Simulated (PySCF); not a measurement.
Compound: C₄H₉ClSi.
Geometry (PBE0-D3(BJ)/def2-SVP, Å), atoms numbered from 1 in this order:
```xyz
15
C4H9ClSi angstrom
Si    -1.051   -0.061    0.170
C      0.590    0.848   -0.031
C      1.673    0.495    1.024
C      2.285   -0.457   -0.006
Cl     4.061   -0.538   -0.114
C      1.533    0.271   -1.122
H     -0.810   -1.532    0.311
H     -1.919    0.164   -1.027
H     -1.767    0.421    1.392
H      0.374    1.924   -0.129
H      2.343    1.346    1.213
H      1.368    0.063    1.990
H      1.934   -1.490    0.124
H      1.112   -0.345   -1.932
H      2.163    1.057   -1.566
```

Method used: core-valence-separated Tamm–Dancoff BHandHLYP/aug-pcX-1 (pcseg-1 on H, def2-SVPD on Si, def2-SVPD on Cl) in PySCF, non-relativistic, gas phase, PBE0-D3(BJ)/def2-SVP geometry. The energies are unshifted.

The lowest roots of each edge with f over 0.003 (five at most, numbered afresh; weaker and dark ones are left out), with transition dipoles (au) in the frame of the coordinates:

```
root  edge  E (eV)       f       μx       μy       μz
   1     C  285.25  0.0665   0.0974  -0.0006  -0.0063
   2     C  285.59  0.0125  -0.0156   0.0392  -0.0030
   3     C  285.93  0.0162   0.0010  -0.0090   0.0473
   4     C  285.93  0.0155   0.0073   0.0455   0.0093
   5     C  286.12  0.0127  -0.0035  -0.0126   0.0406
```

Task: Molecules are fixed in this frame and the field points along (0, 1, 1)/√2. What effective strengths 3 f cos²θ do the roots have (θ between field and μ)?

Result: root 1 (C4): 0.000, root 2 (C2): 0.014, root 3 (C3/C6): 0.015, root 4 (C3/C6): 0.031, root 5 (C3/C6): 0.008. Root 4 is the strongest. Averaged over all orientations cos²θ is 1/3, which gives f back. For degenerate partners only the sum has meaning, as the program may mix them freely.

Rough CPU time on one thread of a shared machine: about 50 s.

One conformer stands for the species.

Timing: the PySCF run behind this (15 atoms in its input) needed 48 s of wall time on one thread (processor not recorded).
